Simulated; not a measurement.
Values are calculated unless marked as measured or tabulated.
The cerium ion Ce3+, 55 electrons, occupied as [Xe] 4f1.

Code: a radial shooting solver on a logarithmic mesh with Libxc functionals. Model: Dirac Kohn-Sham, PBEsol, spin-unpolarised, spherical densities, point nucleus; open shells fill j = l - 1/2 first.

Energy parts (Ry):
| part | energy |
|---|---|
| total | -17720.9902 |
| kinetic | 19012.5541 |
| electron-nucleus | -43077.8500 |
| Hartree | 6756.3853 |
| exchange-correlation | -412.0795 |

Orbitals (lengths in bohr, moments of r in powers of bohr; r(90%) holds 90 % of the orbital's charge):
orbital,occ.,eigenvalue (Ry),<r^4>,r(90%),<r>,<1/r>
1s1/2,2,-2957.680,1.777e-06,0.0443,0.02458,63.33
2s1/2,2,-474.8515,0.0002925,0.163,0.1048,14.93
2p1/2,2,-448.4627,0.0001840,0.145,0.08796,14.91
2p3/2,4,-415.6607,0.0002294,0.153,0.09417,13.51
3s1/2,2,-103.5929,0.01193,0.409,0.2784,5.386
3p1/2,2,-92.41796,0.01111,0.403,0.2682,5.300
3p3/2,4,-85.97275,0.01313,0.420,0.2803,4.950
3d3/2,4,-66.42396,0.01005,0.394,0.2514,4.816
3d5/2,6,-65.03935,0.01058,0.399,0.2552,4.727
4s1/2,2,-22.32265,0.3061,0.916,0.6374,2.234
4p1/2,2,-18.17323,0.3591,0.955,0.6562,2.130
4p3/2,4,-16.78516,0.4223,0.994,0.6835,2.015
4d3/2,4,-9.97223,0.6524,1.11,0.7388,1.797
4d5/2,6,-9.72905,0.6871,1.12,0.7485,1.769
4f5/2,1,-2.12020,4.968,1.80,1.055,1.237
4f7/2,0,-2.09500,5.153,1.81,1.064,1.227
5s1/2,2,-4.67734,9.268,2.15,1.502,0.8855
5p1/2,2,-3.52309,14.49,2.41,1.665,0.7902
5p3/2,4,-3.30948,17.10,2.51,1.737,0.7519

The highest occupied level is 4f5/2 at -28.847 eV. Summed over all electrons, <r^2> = 38.32 bohr^2, which gives a Langevin (diamagnetic) susceptibility term of -30.4 x 10^-6 cm^3/mol. For comparison, the ionisation energy in NIST's Atomic Spectra Database is 36.91 eV (semi-empirical). In exact Kohn-Sham theory the highest level is minus the ionisation energy, but local and semilocal functionals leave it too shallow, through self-interaction and a potential that decays too fast; potentials with the right tail come closer.

Beside tabulated values, note that spin-unpolarised runs miss the spin-polarisation part of the exchange energy of open shells.

Cost: the run behind this took 0.16 s on one thread (processor not recorded).
